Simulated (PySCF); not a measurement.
Here is a job for PySCF.
```python
from pyscf import gto, scf, dft

mol = gto.Mole()
mol.atom = '''
    C    -0.01148162    0.02136311   -1.19190098
    C     0.00092956   -0.00172957    0.09649676
    H     0.00249612    0.94826436   -1.73006124
    H    -0.03614064   -0.88566416   -1.76255958
    O     0.01211961   -0.02255018    1.25813077
'''
mol.basis = '6-31g**'
mol.verbose = 4
mol.build()

mf = dft.RKS(mol)
mf.xc = 'b3lyp'
mf.kernel()
```

### Question
Predict the Mulliken (on the basis functions themselves) charges in atom order from B3LYP/6-31G** (PySCF).

### Answer
C1 -0.40, C2 0.40, H3 0.16, H4 0.16, O5 -0.30

### Question
What is the computed dipole moment (B3LYP/6-31G**)?

### Answer
1.52 D

### Question
Estimate the nuclear repulsion energy that B3LYP/6-31G** returns for this input.

### Answer
59.0017 Eh

### Question
Predict the HOMO-LUMO gap from B3LYP/6-31G**.

### Answer
5.71 eV
